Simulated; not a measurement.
Ligand-field states of Mn(bpy)Cl2 (C₁₀H₈Cl₂MnN₂) at its PBE-D4/def2-SVP geometry (relaxed as a sextet).

```
atom   x (Å)   y (Å)   z (Å)
 Mn1   0.996  -2.190   0.739
  N2   0.563  -1.020  -1.026
  C3   1.031  -1.350  -2.246
  C4   0.964  -0.476  -3.334
  C5   0.422   0.806  -3.135
  C6  -0.027   1.165  -1.861
  C7   0.051   0.225  -0.815
  C8  -0.380   0.496   0.571
  C9  -1.217   1.568   0.938
 C10  -1.573   1.726   2.281
 C11  -1.108   0.795   3.227
 C12  -0.300  -0.257   2.788
 N13   0.078  -0.389   1.501
 H14   1.496  -2.346  -2.323
 H15   1.339  -0.794  -4.317
 H16   0.368   1.527  -3.964
 H17  -0.414   2.176  -1.671
 H18  -1.603   2.258   0.175
 H19  -2.226   2.558   2.587
 H20  -1.375   0.876   4.290
 H21   0.049  -1.051   3.468
Cl22   3.101  -2.703   0.147
Cl23  -0.233  -3.602   1.980
```

CASSCF(5,5) on the Mn 3d shell in def2-SVP, averaged with equal weights over 1 sextet and 12 quartets and 9 doublets, then SC-NEVPT2; no spin–orbit coupling. The space holds no ligand orbitals and no second d shell, so covalent complexes are described poorly.

Problem. Estimate the states' energies above the lowest.

Solution. 
```json
{"state": "sextet 1", "CASSCF (eV)": "0.00", "NEVPT2 (eV)": "0.00"}
{"state": "quartet 1", "CASSCF (eV)": "3.12", "NEVPT2 (eV)": "2.66"}
{"state": "quartet 2", "CASSCF (eV)": "3.43", "NEVPT2 (eV)": "3.03"}
{"state": "quartet 3", "CASSCF (eV)": "3.46", "NEVPT2 (eV)": "3.06"}
{"state": "quartet 4", "CASSCF (eV)": "3.60", "NEVPT2 (eV)": "3.25"}
{"state": "quartet 5", "CASSCF (eV)": "3.64", "NEVPT2 (eV)": "3.32"}
{"state": "quartet 6", "CASSCF (eV)": "3.64", "NEVPT2 (eV)": "3.31"}
{"state": "quartet 7", "CASSCF (eV)": "3.69", "NEVPT2 (eV)": "3.36"}
{"state": "quartet 8", "CASSCF (eV)": "3.71", "NEVPT2 (eV)": "3.40"}
{"state": "quartet 9", "CASSCF (eV)": "3.73", "NEVPT2 (eV)": "3.43"}
{"state": "quartet 10", "CASSCF (eV)": "4.14", "NEVPT2 (eV)": "3.61"}
{"state": "quartet 11", "CASSCF (eV)": "4.21", "NEVPT2 (eV)": "3.75"}
{"state": "quartet 12", "CASSCF (eV)": "4.39", "NEVPT2 (eV)": "3.85"}
{"state": "doublet 1", "CASSCF (eV)": "4.77", "NEVPT2 (eV)": "4.24"}
{"state": "doublet 2", "CASSCF (eV)": "4.80", "NEVPT2 (eV)": "4.29"}
{"state": "doublet 3", "CASSCF (eV)": "4.89", "NEVPT2 (eV)": "4.43"}
{"state": "doublet 4", "CASSCF (eV)": "4.90", "NEVPT2 (eV)": "4.43"}
{"state": "doublet 5", "CASSCF (eV)": "4.92", "NEVPT2 (eV)": "4.45"}
{"state": "doublet 6", "CASSCF (eV)": "5.02", "NEVPT2 (eV)": "4.54"}
{"state": "doublet 7", "CASSCF (eV)": "5.15", "NEVPT2 (eV)": "4.75"}
{"state": "doublet 8", "CASSCF (eV)": "5.16", "NEVPT2 (eV)": "4.76"}
{"state": "doublet 9", "CASSCF (eV)": "5.18", "NEVPT2 (eV)": "4.79"}
```
The lowest NEVPT2 state is a sextet. It took 5 min on 2 threads of AMD EPYC 7R13 on a shared host and a share (18 GiB) of an NVIDIA H100 80GB HBM3, peak host memory 2.3 GiB.
